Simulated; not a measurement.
A short molecular-dynamics run on `O=[C]([AlH2])CBr`.

```yaml
crystal:
  periodic: [false, false, false]
  atoms:
    - {symbol: O, position_ang: [-0.157282, -1.312470, 1.636533]}
    - {symbol: C, position_ang: [-0.048626, -0.545388, 0.715727]}
    - {symbol: Al, position_ang: [0.739775, 1.334414, 0.535324]}
    - {symbol: C, position_ang: [-0.598213, -1.006078, -0.653578]}
    - {symbol: Br, position_ang: [-0.240566, 0.506538, -1.852922]}
    - {symbol: H, position_ang: [-0.167704, 2.561233, 0.965600]}
    - {symbol: H, position_ang: [2.306820, 1.460678, 0.329400]}
    - {symbol: H, position_ang: [-1.674815, -1.172158, -0.643038]}
    - {symbol: H, position_ang: [-0.070990, -1.873070, -1.050046]}
basis:
  gaussian: {orbitals: def2-SVP}
hamiltonian: {xc: {name: r2SCAN}}
md: {timestep: 0.5 fs, n_steps: 30, ensemble: nvt_nose_hoover, temperature: 500, initial_velocities: maxwell_boltzmann, seed: 307}
```

```sh
$ dft run in.yaml --threads 4 --pin off --events-out ev --progress --plain --max-ram 10444MiB
```

```tsv
step	time (fs)	potential energy (eV)	kinetic (eV)	T (K)	conserved (eV)
0	0.0	-80811.6284	0.4524	500	-80811.1760
1	0.5	-80811.5990	0.4235	468	-80811.1755
2	1.0	-80811.5459	0.3715	411	-80811.1744
3	1.5	-80811.4874	0.3145	348	-80811.1730
4	2.0	-80811.4457	0.2736	302	-80811.1720
5	2.5	-80811.4349	0.2627	290	-80811.1721
6	3.0	-80811.4534	0.2803	310	-80811.1732
7	3.5	-80811.4856	0.3112	344	-80811.1744
8	4.0	-80811.5116	0.3364	372	-80811.1753
9	4.5	-80811.5174	0.3421	378	-80811.1754
10	5.0	-80811.4994	0.3245	359	-80811.1750
11	5.5	-80811.4628	0.2887	319	-80811.1743
12	6.0	-80811.4178	0.2445	270	-80811.1736
13	6.5	-80811.3755	0.2028	224	-80811.1730
14	7.0	-80811.3451	0.1728	191	-80811.1726
15	7.5	-80811.3327	0.1606	177	-80811.1725
16	8.0	-80811.3403	0.1681	186	-80811.1726
17	8.5	-80811.3660	0.1935	214	-80811.1730
18	9.0	-80811.4039	0.2309	255	-80811.1736
19	9.5	-80811.4447	0.2710	300	-80811.1743
20	10.0	-80811.4770	0.3027	335	-80811.1751
21	10.5	-80811.4899	0.3152	348	-80811.1756
22	11.0	-80811.4767	0.3022	334	-80811.1755
23	11.5	-80811.4389	0.2652	293	-80811.1748
24	12.0	-80811.3888	0.2165	239	-80811.1735
25	12.5	-80811.3464	0.1755	194	-80811.1723
26	13.0	-80811.3307	0.1603	177	-80811.1718
27	13.5	-80811.3487	0.1777	196	-80811.1724
28	14.0	-80811.3915	0.2194	242	-80811.1737
29	14.5	-80811.4396	0.2664	294	-80811.1749
30	15.0	-80811.4738	0.3002	332	-80811.1755
```

Velocities are drawn at the set temperature; a run this short doesn't reach equilibrium.

Frames (Å, forces in eV/Å):

```xyz
9
time=0.0 fs
O    -0.157   -1.312    1.637   -0.070   -0.458    0.528
C    -0.049   -0.545    0.716    0.128    0.405   -0.206
Al    0.740    1.334    0.535    0.018    0.056   -0.025
C    -0.598   -1.006   -0.654    0.076    0.127    0.083
Br   -0.241    0.507   -1.853    0.026    0.233   -0.303
H    -0.168    2.561    0.966   -0.019    0.054    0.039
H     2.307    1.461    0.329    0.065    0.017    0.018
H    -1.675   -1.172   -0.643   -0.376   -0.101    0.000
H    -0.071   -1.873   -1.050    0.152   -0.332   -0.134
9
time=0.5 fs
O    -0.157   -1.314    1.638   -0.049   -0.294    0.316
C    -0.049   -0.545    0.713    0.127    0.275    0.078
Al    0.740    1.334    0.534   -0.024   -0.050   -0.016
C    -0.598   -1.007   -0.650    0.106    0.862    0.256
Br   -0.241    0.507   -1.853    0.004    0.234   -0.287
H    -0.161    2.558    0.955   -0.090    0.140    0.067
H     2.302    1.454    0.351    0.178    0.025   -0.011
H    -1.660   -1.181   -0.646   -0.872   -0.140    0.022
H    -0.077   -1.847   -1.050    0.620   -1.054   -0.426
9
time=1.0 fs
O    -0.157   -1.315    1.640   -0.028   -0.128    0.103
C    -0.050   -0.545    0.711    0.126    0.144    0.366
Al    0.740    1.334    0.533   -0.061   -0.152   -0.008
C    -0.597   -1.008   -0.646    0.087    1.560    0.439
Br   -0.241    0.507   -1.853   -0.018    0.238   -0.272
H    -0.155    2.555    0.945   -0.159    0.224    0.093
H     2.297    1.448    0.373    0.284    0.032   -0.036
H    -1.646   -1.190   -0.648   -1.314   -0.179    0.039
H    -0.081   -1.823   -1.051    1.082   -1.740   -0.724
9
time=1.5 fs
O    -0.157   -1.316    1.641   -0.007    0.034   -0.103
C    -0.051   -0.545    0.708    0.127    0.015    0.650
Al    0.740    1.334    0.532   -0.091   -0.246   -0.001
C    -0.597   -1.009   -0.642    0.036    2.094    0.571
Br   -0.241    0.508   -1.854   -0.039    0.247   -0.260
H    -0.150    2.553    0.936   -0.224    0.303    0.116
H     2.294    1.441    0.395    0.380    0.038   -0.057
H    -1.636   -1.200   -0.651   -1.640   -0.210    0.052
H    -0.083   -1.803   -1.053    1.458   -2.274   -0.967
9
time=2.0 fs
O    -0.158   -1.317    1.643    0.012    0.187   -0.298
C    -0.051   -0.545    0.706    0.130   -0.103    0.927
Al    0.740    1.334    0.531   -0.112   -0.330    0.005
C    -0.596   -1.010   -0.638   -0.018    2.340    0.583
Br   -0.241    0.508   -1.854   -0.059    0.260   -0.250
H    -0.145    2.551    0.926   -0.281    0.373    0.134
H     2.291    1.435    0.417    0.459    0.042   -0.075
H    -1.630   -1.210   -0.653   -1.798   -0.223    0.061
H    -0.081   -1.789   -1.058    1.667   -2.546   -1.088
9
time=2.5 fs
O    -0.158   -1.318    1.644    0.030    0.327   -0.476
C    -0.052   -0.545    0.704    0.137   -0.208    1.192
Al    0.740    1.334    0.530   -0.123   -0.398    0.013
C    -0.596   -1.009   -0.634   -0.050    2.232    0.424
Br   -0.241    0.508   -1.854   -0.079    0.277   -0.241
H    -0.140    2.550    0.917   -0.328    0.431    0.148
H     2.289    1.428    0.438    0.518    0.045   -0.088
H    -1.629   -1.221   -0.655   -1.762   -0.208    0.068
H    -0.075   -1.780   -1.065    1.657   -2.498   -1.041
9
time=3.0 fs
O    -0.158   -1.319    1.646    0.045    0.452   -0.634
C    -0.053   -0.545    0.702    0.147   -0.295    1.441
Al    0.741    1.334    0.529   -0.122   -0.449    0.024
C    -0.595   -1.009   -0.630   -0.058    1.792    0.090
Br   -0.241    0.509   -1.855   -0.096    0.298   -0.234
H    -0.137    2.551    0.908   -0.363    0.472    0.155
H     2.288    1.422    0.460    0.554    0.046   -0.098
H    -1.631   -1.233   -0.658   -1.539   -0.161    0.077
H    -0.066   -1.778   -1.075    1.431   -2.155   -0.822
9
time=3.5 fs
O    -0.158   -1.320    1.647    0.058    0.560   -0.768
C    -0.053   -0.545    0.700    0.162   -0.363    1.668
Al    0.741    1.333    0.528   -0.108   -0.480    0.038
C    -0.595   -1.008   -0.625   -0.057    1.119   -0.378
Br   -0.242    0.509   -1.855   -0.112    0.318   -0.226
H    -0.134    2.552    0.900   -0.384    0.496    0.157
H     2.289    1.416    0.481    0.563    0.047   -0.107
H    -1.637   -1.244   -0.659   -1.169   -0.085    0.089
H    -0.052   -1.781   -1.087    1.047   -1.612   -0.473
9
time=4.0 fs
O    -0.158   -1.321    1.648    0.069    0.648   -0.878
C    -0.054   -0.546    0.699    0.178   -0.411    1.869
Al    0.741    1.333    0.527   -0.084   -0.489    0.057
C    -0.594   -1.007   -0.621   -0.069    0.343   -0.911
Br   -0.242    0.510   -1.855   -0.126    0.337   -0.217
H    -0.132    2.555    0.892   -0.390    0.499    0.152
H     2.291    1.410    0.502    0.547    0.047   -0.114
H    -1.646   -1.256   -0.661   -0.711    0.014    0.105
H    -0.037   -1.788   -1.100    0.586   -0.987   -0.063
9
time=4.5 fs
O    -0.158   -1.322    1.650    0.077    0.715   -0.960
C    -0.054   -0.546    0.698    0.196   -0.441    2.038
Al    0.741    1.333    0.526   -0.050   -0.477    0.081
C    -0.594   -1.006   -0.617   -0.107   -0.420   -1.443
Br   -0.242    0.510   -1.855   -0.138    0.351   -0.207
H    -0.131    2.558    0.884   -0.380    0.483    0.141
H     2.295    1.404    0.522    0.505    0.046   -0.120
H    -1.657   -1.268   -0.663   -0.225    0.124    0.123
H    -0.020   -1.797   -1.113    0.121   -0.380    0.347
9
time=5.0 fs
O    -0.158   -1.322    1.651    0.082    0.762   -1.014
C    -0.055   -0.546    0.697    0.214   -0.452    2.169
Al    0.741    1.332    0.525   -0.008   -0.445    0.111
C    -0.593   -1.005   -0.614   -0.168   -1.097   -1.922
Br   -0.242    0.510   -1.856   -0.149    0.359   -0.194
H    -0.131    2.563    0.876   -0.355    0.447    0.126
H     2.299    1.399    0.542    0.441    0.045   -0.128
H    -1.668   -1.279   -0.664    0.239    0.235    0.141
H    -0.002   -1.807   -1.126   -0.296    0.146    0.711
9
time=5.5 fs
O    -0.158   -1.323    1.651    0.085    0.787   -1.041
C    -0.055   -0.547    0.697    0.229   -0.445    2.260
Al    0.741    1.332    0.524    0.038   -0.395    0.146
C    -0.593   -1.004   -0.610   -0.238   -1.649   -2.320
Br   -0.242    0.511   -1.856   -0.158    0.360   -0.179
H    -0.132    2.569    0.869   -0.318    0.393    0.105
H     2.305    1.393    0.562    0.359    0.044   -0.137
H    -1.679   -1.290   -0.665    0.643    0.338    0.158
H     0.014   -1.817   -1.136   -0.641    0.567    1.007
9
time=6.0 fs
O    -0.158   -1.323    1.652    0.086    0.790   -1.039
C    -0.055   -0.547    0.698    0.242   -0.421    2.307
Al    0.741    1.331    0.523    0.088   -0.330    0.187
C    -0.592   -1.003   -0.607   -0.304   -2.068   -2.625
Br   -0.242    0.511   -1.856   -0.165    0.355   -0.161
H    -0.134    2.576    0.863   -0.270    0.326    0.082
H     2.311    1.388    0.582    0.262    0.044   -0.149
H    -1.688   -1.301   -0.665    0.969    0.426    0.170
H     0.029   -1.825   -1.144   -0.908    0.878    1.229
9
time=6.5 fs
O    -0.158   -1.324    1.652    0.083    0.771   -1.010
C    -0.056   -0.548    0.698    0.250   -0.379    2.307
Al    0.741    1.331    0.522    0.139   -0.255    0.231
C    -0.592   -1.003   -0.605   -0.350   -2.358   -2.835
Br   -0.243    0.512   -1.857   -0.172    0.344   -0.143
H    -0.136    2.584    0.856   -0.213    0.247    0.057
H     2.319    1.382    0.601    0.156    0.044   -0.163
H    -1.694   -1.310   -0.665    1.206    0.496    0.177
H     0.042   -1.831   -1.150   -1.099    1.090    1.378
9
time=7.0 fs
O    -0.158   -1.324    1.653    0.078    0.729   -0.953
C    -0.056   -0.548    0.700    0.253   -0.319    2.259
Al    0.741    1.330    0.521    0.188   -0.172    0.279
C    -0.592   -1.003   -0.603   -0.367   -2.528   -2.953
Br   -0.243    0.512   -1.857   -0.178    0.327   -0.123
H    -0.139    2.592    0.849   -0.151    0.160    0.031
H     2.326    1.377    0.620    0.046    0.045   -0.179
H    -1.698   -1.318   -0.665    1.352    0.544    0.178
H     0.053   -1.835   -1.152   -1.221    1.213    1.460
9
time=7.5 fs
O    -0.158   -1.324    1.653    0.071    0.666   -0.871
C    -0.056   -0.549    0.701    0.251   -0.242    2.163
Al    0.741    1.330    0.520    0.233   -0.087    0.329
C    -0.592   -1.004   -0.602   -0.350   -2.587   -2.982
Br   -0.243    0.513   -1.857   -0.182    0.305   -0.102
H    -0.142    2.601    0.843   -0.086    0.070    0.006
H     2.334    1.372    0.639   -0.065    0.047   -0.197
H    -1.699   -1.324   -0.664    1.407    0.570    0.172
H     0.060   -1.836   -1.150   -1.278    1.257    1.481
9
time=8.0 fs
O    -0.158   -1.324    1.653    0.061    0.582   -0.764
C    -0.056   -0.550    0.704    0.242   -0.149    2.022
Al    0.741    1.329    0.519    0.274   -0.001    0.379
C    -0.591   -1.005   -0.602   -0.299   -2.537   -2.925
Br   -0.243    0.513   -1.858   -0.186    0.278   -0.080
H    -0.145    2.610    0.837   -0.021   -0.020   -0.018
H     2.341    1.367    0.657   -0.171    0.050   -0.216
H    -1.696   -1.330   -0.663    1.370    0.572    0.159
H     0.064   -1.833   -1.145   -1.271    1.225    1.443
9
time=8.5 fs
O    -0.158   -1.324    1.653    0.048    0.479   -0.633
C    -0.057   -0.551    0.706    0.228   -0.040    1.838
Al    0.742    1.329    0.518    0.309    0.081    0.429
C    -0.591   -1.007   -0.602   -0.215   -2.376   -2.782
Br   -0.243    0.514   -1.858   -0.189    0.245   -0.058
H    -0.148    2.619    0.830    0.043   -0.108   -0.041
H     2.348    1.362    0.674   -0.269    0.054   -0.237
H    -1.690   -1.334   -0.661    1.243    0.549    0.139
H     0.066   -1.828   -1.136   -1.198    1.116    1.345
9
time=9.0 fs
O    -0.158   -1.324    1.653    0.034    0.357   -0.481
C    -0.057   -0.552    0.709    0.209    0.084    1.615
Al    0.742    1.328    0.517    0.338    0.158    0.477
C    -0.591   -1.010   -0.602   -0.108   -2.098   -2.554
Br   -0.243    0.514   -1.859   -0.190    0.208   -0.035
H    -0.152    2.627    0.824    0.103   -0.190   -0.060
H     2.355    1.357    0.691   -0.357    0.058   -0.259
H    -1.681   -1.336   -0.659    1.025    0.500    0.112
H     0.064   -1.820   -1.125   -1.052    0.923    1.185
9
time=9.5 fs
O    -0.157   -1.324    1.653    0.018    0.219   -0.310
C    -0.057   -0.552    0.712    0.185    0.219    1.358
Al    0.742    1.328    0.517    0.360    0.228    0.522
C    -0.591   -1.012   -0.603    0.010   -1.692   -2.241
Br   -0.244    0.515   -1.859   -0.191    0.165   -0.011
H    -0.155    2.636    0.817    0.157   -0.265   -0.077
H     2.360    1.352    0.708   -0.434    0.063   -0.280
H    -1.670   -1.338   -0.657    0.718    0.425    0.081
H     0.060   -1.810   -1.110   -0.824    0.638    0.959
9
time=10.0 fs
O    -0.157   -1.323    1.653    0.001    0.069   -0.124
C    -0.057   -0.553    0.716    0.158    0.364    1.075
Al    0.742    1.327    0.516    0.375    0.288    0.563
C    -0.591   -1.015   -0.605    0.123   -1.154   -1.847
Br   -0.244    0.515   -1.859   -0.190    0.116    0.014
H    -0.157    2.643    0.810    0.205   -0.330   -0.091
H     2.365    1.348    0.723   -0.497    0.069   -0.301
H    -1.657   -1.338   -0.654    0.330    0.326    0.045
H     0.054   -1.799   -1.093   -0.504    0.253    0.665
9
time=10.5 fs
O    -0.157   -1.323    1.652   -0.017   -0.091    0.073
C    -0.057   -0.554    0.720    0.128    0.514    0.774
Al    0.743    1.327    0.515    0.382    0.340    0.600
C    -0.591   -1.019   -0.607    0.211   -0.489   -1.383
Br   -0.244    0.516   -1.860   -0.188    0.062    0.039
H    -0.160    2.650    0.803    0.246   -0.385   -0.101
H     2.368    1.343    0.738   -0.545    0.074   -0.320
H    -1.643   -1.338   -0.652   -0.123    0.207    0.008
H     0.046   -1.786   -1.075   -0.094   -0.232    0.311
9
time=11.0 fs
O    -0.157   -1.323    1.652   -0.035   -0.255    0.276
C    -0.057   -0.554    0.724    0.096    0.668    0.464
Al    0.743    1.326    0.514    0.383    0.380    0.631
C    -0.591   -1.022   -0.609    0.257    0.272   -0.876
Br   -0.244    0.516   -1.860   -0.184    0.004    0.065
H    -0.161    2.656    0.796    0.279   -0.429   -0.108
H     2.370    1.339    0.752   -0.579    0.079   -0.338
H    -1.629   -1.337   -0.649   -0.608    0.076   -0.030
H     0.039   -1.775   -1.056    0.390   -0.795   -0.084
9
time=11.5 fs
O    -0.157   -1.323    1.652   -0.053   -0.419    0.479
C    -0.056   -0.555    0.728    0.064    0.819    0.154
Al    0.743    1.326    0.514    0.377    0.411    0.657
C    -0.591   -1.026   -0.611    0.260    1.062   -0.368
Br   -0.245    0.517   -1.860   -0.178   -0.057    0.090
H    -0.162    2.660    0.788    0.303   -0.462   -0.112
H     2.371    1.335    0.766   -0.598    0.085   -0.354
H    -1.617   -1.336   -0.647   -1.079   -0.054   -0.064
H     0.032   -1.765   -1.037    0.904   -1.384   -0.482
9
time=12.0 fs
O    -0.157   -1.323    1.652   -0.070   -0.577    0.675
C    -0.056   -0.555    0.732    0.032    0.964   -0.146
Al    0.744    1.325    0.513    0.364    0.431    0.676
C    -0.591   -1.029   -0.614    0.234    1.775    0.083
Br   -0.245    0.517   -1.861   -0.170   -0.118    0.115
H    -0.162    2.664    0.780    0.319   -0.482   -0.112
H     2.370    1.331    0.778   -0.601    0.089   -0.367
H    -1.607   -1.335   -0.644   -1.479   -0.167   -0.095
H     0.028   -1.758   -1.019    1.370   -1.915   -0.829
9
time=12.5 fs
O    -0.157   -1.323    1.652   -0.085   -0.723    0.858
C    -0.056   -0.555    0.736    0.001    1.096   -0.428
Al    0.744    1.325    0.513    0.344    0.440    0.690
C    -0.591   -1.031   -0.616    0.215    2.287    0.416
Br   -0.245    0.518   -1.861   -0.160   -0.178    0.139
H    -0.162    2.667    0.772    0.326   -0.490   -0.110
H     2.368    1.328    0.790   -0.589    0.094   -0.377
H    -1.601   -1.334   -0.642   -1.746   -0.247   -0.120
H     0.027   -1.757   -1.003    1.693   -2.279   -1.066
9
time=13.0 fs
O    -0.157   -1.323    1.652   -0.099   -0.852    1.021
C    -0.056   -0.555    0.740   -0.030    1.210   -0.683
Al    0.744    1.325    0.512    0.319    0.439    0.696
C    -0.591   -1.034   -0.619    0.240    2.493    0.592
Br   -0.245    0.518   -1.861   -0.148   -0.233    0.159
H    -0.160    2.668    0.763    0.325   -0.486   -0.105
H     2.364    1.324    0.801   -0.562    0.098   -0.384
H    -1.599   -1.334   -0.641   -1.837   -0.282   -0.141
H     0.030   -1.760   -0.989    1.790   -2.387   -1.154
9
time=13.5 fs
O    -0.157   -1.323    1.652   -0.109   -0.958    1.157
C    -0.056   -0.555    0.744   -0.060    1.298   -0.905
Al    0.745    1.325    0.512    0.287    0.428    0.697
C    -0.590   -1.036   -0.621    0.323    2.352    0.610
Br   -0.246    0.519   -1.862   -0.134   -0.281    0.176
H    -0.158    2.668    0.755    0.314   -0.469   -0.097
H     2.359    1.321    0.810   -0.519    0.101   -0.388
H    -1.602   -1.335   -0.639   -1.732   -0.267   -0.159
H     0.037   -1.769   -0.979    1.630   -2.205   -1.090
9
time=14.0 fs
O    -0.157   -1.323    1.652   -0.117   -1.034    1.261
C    -0.056   -0.554    0.747   -0.091    1.355   -1.090
Al    0.745    1.324    0.512    0.250    0.407    0.690
C    -0.590   -1.037   -0.623    0.446    1.911    0.510
Br   -0.246    0.519   -1.862   -0.119   -0.323    0.188
H    -0.155    2.667    0.746    0.295   -0.440   -0.088
H     2.353    1.318    0.819   -0.462    0.104   -0.388
H    -1.608   -1.337   -0.638   -1.450   -0.208   -0.174
H     0.048   -1.784   -0.971    1.248   -1.771   -0.911
9
time=14.5 fs
O    -0.157   -1.324    1.653   -0.120   -1.078    1.327
C    -0.056   -0.553    0.751   -0.123    1.374   -1.233
Al    0.746    1.324    0.512    0.207    0.376    0.677
C    -0.590   -1.038   -0.625    0.570    1.277    0.350
Br   -0.246    0.520   -1.862   -0.104   -0.358    0.197
H    -0.152    2.665    0.737    0.268   -0.399   -0.076
H     2.346    1.315    0.827   -0.391    0.105   -0.383
H    -1.618   -1.338   -0.637   -1.036   -0.116   -0.187
H     0.062   -1.803   -0.965    0.729   -1.181   -0.672
9
time=15.0 fs
O    -0.157   -1.324    1.654   -0.119   -1.085    1.353
C    -0.056   -0.552    0.754   -0.158    1.352   -1.333
Al    0.747    1.324    0.511    0.159    0.335    0.658
C    -0.589   -1.039   -0.627    0.661    0.573    0.184
Br   -0.246    0.520   -1.863   -0.087   -0.388    0.203
H    -0.147    2.662    0.727    0.233   -0.347   -0.062
H     2.338    1.313    0.834   -0.306    0.106   -0.375
H    -1.631   -1.341   -0.637   -0.551   -0.008   -0.198
H     0.078   -1.824   -0.961    0.169   -0.538   -0.428
```

Hardware: 4 threads of an Arm Neoverse V2 on a shared host. Wall time 76 s, peak host memory 0.13 GiB.
